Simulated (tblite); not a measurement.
C5H14OP (charge +1).
Z-matrix (Å and degrees, GFN2-xTB geometry), rows numbered from 1:
```
C 
C   1  1.5231
C   2  1.5262  1  111.68
C   3  1.5316  2  112.01  1  -176.56
P   4  1.8158  3  111.90  2   -51.48
C   5  1.8239  4  115.66  3  -163.41
O   6  1.4055  5   96.62  4  -177.39
H   1  1.0865  2  110.41  3    61.97
H   1  1.0868  2  110.80  3   -58.15
H   1  1.0858  2  110.52  3  -178.30
H   2  1.0925  1  109.45  3  -121.68
H   2  1.1005  1  109.09  3   120.36
H   3  1.0906  2  109.67  1   -56.09
H   3  1.0920  2  109.32  1    61.51
H   4  1.0957  3  110.92  2  -171.95
H   4  1.0956  3  110.83  2    68.24
H   5  1.3721  4  112.05  3   -43.83
H   5  1.3702  4  113.93  3    76.77
H   6  1.0991  5  111.92  4    64.21
H   6  1.0995  5  112.22  4   -58.92
H   7  0.9657  6  112.46  5  -177.94
```

Computed values, GFN2-xTB/tblite, gas phase, harmonic and unscaled. This tight-binding method is rough: wavenumbers can miss measured ones by several per cent, in bad cases by 10 to 20. Modes of hydrogen on phosphorus can be 10 to 20 % off. One conformer, not necessarily the lowest.

Harmonic wavenumbers (cm⁻¹): 49.5, 75.7, 81.2, 121.6, 143.8, 206.6, 236.8, 268.9, 291.9, 300.0, 458.0, 503.0, 669.2, 719.6, 774.3, 782.6, 818.6, 848.5, 911.1, 911.9, 929.6, 1004.0, 1028.8, 1036.7, 1076.6, 1089.9, 1113.0, 1127.7, 1140.5, 1166.9, 1211.3, 1246.3, 1263.6, 1280.5, 1288.4, 1347.8, 1392.0, 1414.1, 1421.8, 1474.8, 1476.6, 1492.5, 1492.8, 2459.6, 2493.4, 2862.1, 2871.3, 2881.3, 2926.0, 2933.6, 2973.6, 2987.6, 3009.8, 3052.0, 3056.0, 3065.2, 3504.6.

A = 5759, B = 802.7, C = 733.6 MHz; mass 121.078 u (most abundant isotopes); point group C1, symmetry number 1.

Q: What is the zero-point energy?

A: ½Σν̃ = 39383 cm⁻¹ = 112.60 kcal/mol.

Q: What is S at 298.15 K and 1 bar for an ideal gas of classical rigid rotors and harmonic oscillators?

A: Translation 40.31, rotation 28.94, vibration 31.06: S = 100.3 cal/(mol K).

Q: And Cp and H(298.15 K) − H(0)?

A: Cp = 38.93 cal/(mol K), of which vibrations give 30.98 (their classical limit is 57 R = 113.3); H(298.15 K) − H(0) = 7.16 kcal/mol without the zero-point energy, 4.79 from vibrations.

Q: What must be added to the electronic energy to get the Gibbs energy at 298.15 K and 1 bar?

A: ZPE + [H(298.15 K) − H(0)] − T·S = 112.60 + 7.16 − 29.91 = 89.85 kcal/mol.

Q: Blend soft modes into free rotors: weight 1/[1 + (100 cm⁻¹/ν̃)⁴] for the oscillator and the rest for a rotor with moment μB/(μ + B), μ = h/(8π²ν), B = 10⁻⁴⁴ kg m². What vibrational entropy results?

A: 28.48 cal/(mol K) in place of 31.06, which changes −T·S at 298.15 K by +0.77 kcal/mol.

Q: Which modes carry the vibrational entropy at 298.15 K?

A: 49.5 cm⁻¹: 4.84; 75.7 cm⁻¹: 4.00; 81.2 cm⁻¹: 3.86; 121.6 cm⁻¹: 3.07; 143.8 cm⁻¹: 2.75; 206.6 cm⁻¹: 2.07 cal/(mol K); the other 51 give 10.46 together.

Q: How do the functions run with temperature in this model?

A: 
```
 T (K)  S (cal/(mol K))  Cp (cal/(mol K))  H − H(0) (kcal/mol)  G − H(0) (kcal/mol)  ln q(vib)
    50             58.5              14.0                 0.52                -2.41       0.55
   100             70.2              20.1                 1.38                -5.64       1.92
373.15            109.9              47.0                10.38               -30.63       9.57
   500            125.4              59.2                17.15               -45.57      12.95
   750            153.0              76.8                34.31               -80.46      19.45
  1000            176.8              88.6                55.07              -121.77      25.59
```

q(vib) and H(0) count from the zero-point level.

Hindered rotation and anharmonicity are outside this model. Other conformers, if any are populated, would add a mixing term that is left out. The structure is chiral; the term R ln 2 for an equal mix with its mirror image is left out.

The run took 0.79 s wall on one thread of an Intel Xeon Platinum 8488C, shared host. The figure is for the frequency step alone.
